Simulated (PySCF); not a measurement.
Highest harmonic wavenumber (cm⁻¹) of eight compounds of closed-shell metals: PBE-D3(BJ) beside B3LYP-D3(BJ), computed with PySCF for isolated molecules in the bases named; differences from unrounded values. The eight are the first of their class met in an unordered collection, after screening for sound electronic states; none was chosen by its value. Each level has its own optimised geometry.

```json
[
 {"molecule": "Al(vinyl)(OH)2 (C2H5AlO2), SMILES C=[CH][Al]([OH])[OH]", "basis": "def2-SVP", "B3LYP-D3(BJ)": "3948"},
 {"molecule": "Ga(H)2(F)(AsH3) (AsFGaH₅), SMILES [AsH3].[F][GaH2] (of its parts, which are bonded in the computed structure), neutral, multiplicity 1", "basis": "def2-SVP", "B3LYP-D3(BJ)": "2274"},
 {"molecule": "Ga(F)(Cl)(Et) (C2H5ClFGa), SMILES [CH2]([Ga]([F])[Cl])C", "basis": "def2-SVP", "B3LYP-D3(BJ)": "3122"},
 {"molecule": "Al2(mu-NH2)2(H)4 (Al2H8N2), SMILES [NH2][AlH2].[NH2][AlH2] (of the two monomers; the molecule is their bridged dimer), neutral, multiplicity 1", "basis": "def2-SVP", "B3LYP-D3(BJ)": "3565"},
 {"molecule": "Ga(OH)(SiH3)2 (GaH7OSi2), SMILES [OH][Ga]([SiH3])[SiH3]", "basis": "def2-SVP", "B3LYP-D3(BJ)": "3844"},
 {"molecule": "Ga(H)(Me)2(OH2) (C2H9GaO), SMILES O.[CH3][GaH][CH3] (of its parts, which are bonded in the computed structure), neutral, multiplicity 1", "basis": "def2-SVP", "B3LYP-D3(BJ)": "3872"},
 {"molecule": "C2H6ClGa, SMILES [CH3][Ga]([CH3])[Cl]", "basis": "def2-SVP", "B3LYP-D3(BJ)": "3141"},
 {"molecule": "Al(Cl)(Me)(SeH) (CH4AlClSe), SMILES [CH3][Al]([Cl])[SeH]", "basis": "def2-SVP", "B3LYP-D3(BJ)": "3127"}
]
```

### Question
Estimate the PBE-D3(BJ) values and say how PBE-D3(BJ) differs from B3LYP-D3(BJ) over the set. (Estimate from the structure and the level; the computed values follow.)

### Answer

```json
[
 {"molecule": "Al(vinyl)(OH)2 (C2H5AlO2), SMILES C=[CH][Al]([OH])[OH]", "PBE-D3(BJ)": "3837", "difference": "-111"},
 {"molecule": "Ga(H)2(F)(AsH3) (AsFGaH₅), SMILES [AsH3].[F][GaH2] (of its parts, which are bonded in the computed structure), neutral, multiplicity 1", "PBE-D3(BJ)": "2228", "difference": "-46"},
 {"molecule": "Ga(F)(Cl)(Et) (C2H5ClFGa), SMILES [CH2]([Ga]([F])[Cl])C", "PBE-D3(BJ)": "3072", "difference": "-50"},
 {"molecule": "Al2(mu-NH2)2(H)4 (Al2H8N2), SMILES [NH2][AlH2].[NH2][AlH2] (of the two monomers; the molecule is their bridged dimer), neutral, multiplicity 1", "PBE-D3(BJ)": "3499", "difference": "-65"},
 {"molecule": "Ga(OH)(SiH3)2 (GaH7OSi2), SMILES [OH][Ga]([SiH3])[SiH3]", "PBE-D3(BJ)": "3729", "difference": "-115"},
 {"molecule": "Ga(H)(Me)2(OH2) (C2H9GaO), SMILES O.[CH3][GaH][CH3] (of its parts, which are bonded in the computed structure), neutral, multiplicity 1", "PBE-D3(BJ)": "3765", "difference": "-107"},
 {"molecule": "C2H6ClGa, SMILES [CH3][Ga]([CH3])[Cl]", "PBE-D3(BJ)": "3097", "difference": "-45"},
 {"molecule": "Al(Cl)(Me)(SeH) (CH4AlClSe), SMILES [CH3][Al]([Cl])[SeH]", "PBE-D3(BJ)": "3084", "difference": "-43"}
]
```
PBE-D3(BJ) lies below B3LYP-D3(BJ) in 8 and above it in 0 of the eight; the mean signed difference is -73 and the largest -115 cm⁻¹.
